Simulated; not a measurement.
Values are calculated unless marked as measured or tabulated.
Ac53+, configuration [Kr] (the NIST ground configuration). Code: a radial shooting solver on a logarithmic mesh with Libxc functionals. Model: scalar-relativistic Kohn-Sham, r2SCAN, spin-polarised, spherical densities, finite nucleus; meta-GGA in the generalised Kohn-Sham scheme; Fermi nuclear charge, rms radius 5.6697 fm.

Normalised radial functions P(r) = r R(r), r in bohr:

| r | 3p | 3d |
|---|---|---|
| 0.001845 | 0.0502 | 0.0005 |
| 0.002346 | 0.0736 | 0.0009 |
| 0.002982 | 0.1076 | 0.0017 |
| 0.003761 | 0.1546 | 0.0030 |
| 0.004781 | 0.2236 | 0.0057 |
| 0.006078 | 0.3201 | 0.0108 |
| 0.007726 | 0.4522 | 0.0201 |
| 0.009744 | 0.6204 | 0.0365 |
| 0.01239 | 0.8393 | 0.0668 |
| 0.01575 | 1.0969 | 0.1202 |
| 0.01986 | 1.3587 | 0.2079 |
| 0.02525 | 1.5891 | 0.3563 |
| 0.03209 | 1.6877 | 0.5886 |
| 0.04047 | 1.5436 | 0.9150 |
| 0.05145 | 1.0348 | 1.3641 |
| 0.06541 | 0.1244 | 1.8915 |
| 0.08249 | -1.0151 | 2.3831 |
| 0.1049 | -2.1342 | 2.7158 |
| 0.1333 | -2.7605 | 2.6989 |
| 0.1681 | -2.6409 | 2.2833 |
| 0.2137 | -1.8959 | 1.5621 |
| 0.2717 | -0.9901 | 0.8233 |
| 0.3426 | -0.3719 | 0.3264 |
| 0.4356 | -0.0862 | 0.0836 |
| 0.5537 | -0.0113 | 0.0128 |
| 0.6983 | -0.0008 | 0.0011 |
| 0.8877 | 0.0000 | 0.0000 |

3p: eigenvalue -6806.3 eV, 1 radial node at r = 0.0672 bohr, <r> = 0.156 bohr, 90 % of the charge inside 0.232 bohr. 3d: eigenvalue -6012.7 eV, 0 radial nodes, <r> = 0.141 bohr, 90 % of the charge inside 0.217 bohr.

The run behind this needed 0.2 s of wall time on one thread (processor not recorded).
